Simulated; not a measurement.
Calculated with an electronic-structure code (gas phase, PBE0-D4/def2-TZVP geometries, no zero-point term in ΔE). CBS: MP2 limit from def2 TZ/QZ plus the TZ coupled-cluster correction, frozen cores. This one scheme is used for every species. DFT in def2-TZVPP. B3LYP here is the variant with VWN-RPA as its local correlation; programs differ in this. One conformer a species, not always the lowest.

Reaction (ligand exchange at the Si–C bond): `N=C(O)[SiH](N)O` + `N[SiH](N)F` → `N[Si@H](O)N[Si@@H](N)F` + `N=CO`

| level | ΔE (eV) |
| --- | --- |
| B3LYP-D4 | -0.89 |
| SCS-MP2/def2-QZVPP | -0.89 |

Question: What does CCSD(T)/CBS give? (Best estimate.)

Answer: The calculation gave: -0.89 eV. The listed levels differ from it by 0.00, 0.00 eV.

Largest T1 diagnostic among the species: 0.014.

From PBE to PBE0 (25 % exact exchange), in def2-TZVPP and without D4, ΔE moves by −0.05 eV. The D4 term adds −0.06 eV with B3LYP and −0.04 eV with PBE0; it sums over pairs of atoms, weighted by their polarisabilities, and B3LYP, whose exchange is more repulsive, gets the larger term.

CCSD(T)/CBS has its own doubt, a few kJ/mol and more with outer-core shells, so smaller differences from it don't rank the levels.

Wall-clock times of runs on species here (6 to 15 atoms): PBE0-D4/def2-TZVPP single point (4 runs), 0.85 to 3.2 s each on 2 to 4 threads, plus one NVIDIA H100 GPU for one of the runs; CCSD(T)/def2-QZVPP single point, 9.2 min on 2 threads. They ran on AMD EPYC 7R13 or Arm Neoverse V2 (where recorded). Some hosts and some GPUs were shared with other jobs. The program was a development build.
